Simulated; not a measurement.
Lv I, configuration [Rn] 5f14 6d10 7s2 7p4 (a chosen configuration; the ground configuration is not known). Method: non-relativistic Kohn-Sham, LB94 model potential, spin-polarised, spherical densities, point nucleus; open shells are filled with parallel spins first (spin-orbit coupling, left out, can overturn this in heavy ions); relativity is left out, which matters for an element this heavy; computed with a radial shooting solver on a logarithmic mesh with Libxc functionals.

Unscreened Slater integrals over Kohn-Sham orbitals (cm^-1). They are taken over the spin-up orbitals.

| integral | value |
|---|---|
| F0(7p,7p) | 64183 |
| F2(7p,7p) | 34684 |
| F0(7p,7s) | 69979 |
| G1(7p,7s) | 45905 |
| F0(7p,6d) | 79746 |
| F2(7p,6d) | 24268 |
| G1(7p,6d) | 6915.4 |
| G3(7p,6d) | 6419.0 |
| F0(7s,7s) | 78173 |
| F0(7s,6d) | 94132 |
| G2(7s,6d) | 12932 |
| F0(6d,6d) | 146070 |
| F2(6d,6d) | 79181 |
| F4(6d,6d) | 54015 |

Derived for the open shells (J is the average intra-shell exchange parameter used in DFT+U). 7p: J = F2/5 = 6937 cm^-1.

Time and hardware: the run behind this needed 3.9 s (wall time) on one thread (processor not recorded).
